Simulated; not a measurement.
The gradient vanishes at this geometry of CH7FSi2 (point group C1).

```xyz
11

F     -1.6320    -1.6088     0.1848
C     -1.6184    -0.2607     0.6015
Si    -0.3173     0.7287    -0.3949
Si     1.8056    -0.2676    -0.2487
H     -1.3940    -0.2400     1.6810
H     -2.6316     0.1492     0.4549
H     -0.2858     2.1126     0.1843
H     -0.7559     0.8264    -1.8233
H      1.8074    -1.6168    -0.8928
H      2.2023    -0.4167     1.1875
H      2.8198     0.5938    -0.9346
```
Charge 0, spin multiplicity 1.

Question: A frequency calculation with PBE/def2-TZVP, restricted follows. What does it show?

Answer: Minimum. Vibrational wavenumbers (cm⁻¹): 58, 92, 127, 247, 348, 405 (the lowest ones). Another start of this set ends 53.0 kcal/mol lower at this level (F[SiH2]C[SiH3]; C1).
